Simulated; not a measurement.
Consider the substitution at a C–C bond: `SCCCS` + `BO` → `BOCCS` + CH₃SH.

Computed with an electronic-structure code on PBE0-D4/def2-TZVP structures; ΔE is electronic, products minus reactants. CCSD(T)/CBS is the MP2 limit (def2-TZVPP, def2-QZVPP) plus CCSD(T) − MP2 in def2-TZVPP, frozen cores. This one scheme is used for every species. DFT in def2-TZVPP. B3LYP here is the variant with VWN-RPA as its local correlation; programs differ in this. One conformer a species, not always the lowest.

(1) Is it downhill or uphill in electronic energy at CCSD(T)/CBS, and by how much? (Estimate.)

(2) What do these levels give: PBE-D4, B3LYP-D4, CAM-B3LYP-D4, ωB97M-V, B2PLYP, r2SCAN, B3LYP, BHLYP, LC-ωPBE, HF/def2-SVP, MP2/def2-SVP, CCSD(T)/def2-SVP? (Estimate.)

(3) What do rigid-rotor, harmonic-oscillator terms from PBE0-D4/def2-TZVP frequencies (298.15 K, 1 bar) make of the CCSD(T)/CBS value? (An estimate is asked.)

Largest T1 diagnostic among the species: 0.014.

## Answers

(1) Computed: Uphill: ΔE = +43.2 kJ/mol.

(2) The program gave: PBE-D4 39.1, B3LYP-D4 35.2, CAM-B3LYP-D4 34.2, ωB97M-V 39.9, B2PLYP 35.6, r2SCAN 36.6, B3LYP 29.3, BHLYP 30.9, LC-ωPBE 38.3, HF/def2-SVP 29.6, MP2/def2-SVP 51.1, CCSD(T)/def2-SVP 43.8 kJ/mol.

(3) Computed: ΔZPE = -1.3 kJ/mol, ΔH = +41.9 kJ/mol, ΔS = 7 J/(mol·K), ΔG = +39.8 kJ/mol.

The D4 term adds +5.9 kJ/mol with B3LYP and +3.4 kJ/mol with PBE0; it sums over pairs of atoms, weighted by their polarisabilities, and B3LYP, whose exchange is more repulsive, gets the larger term. In def2-TZVPP, CCSD(T) changes the Hartree–Fock value by +14.7 kJ/mol (the triples alone add +1.4 kJ/mol) and MP2 changes it by +22.1 kJ/mol. From BLYP to BHLYP (50 % exact exchange), in def2-TZVPP and without D4, ΔE moves by +4.9 kJ/mol.

Wall-clock times of runs on species here (5 to 13 atoms): PBE-D4/def2-TZVPP single point (4 runs), 0.4 to 2.6 s each; CCSD(T)/def2-SVP single point (4 runs), 0.2 to 6 s each; PBE0-D4/def2-TZVP relaxation (4 runs), 2.7 to 38 s each; PBE0-D4/def2-TZVP vibrational analysis (4 runs), 7.5 s to 2.9 min each. They ran on 2 to 4 threads of Arm Neoverse V2 or Intel Xeon 6975P-C (where recorded). Some hosts were shared, so the times are rough. The program was a development build.
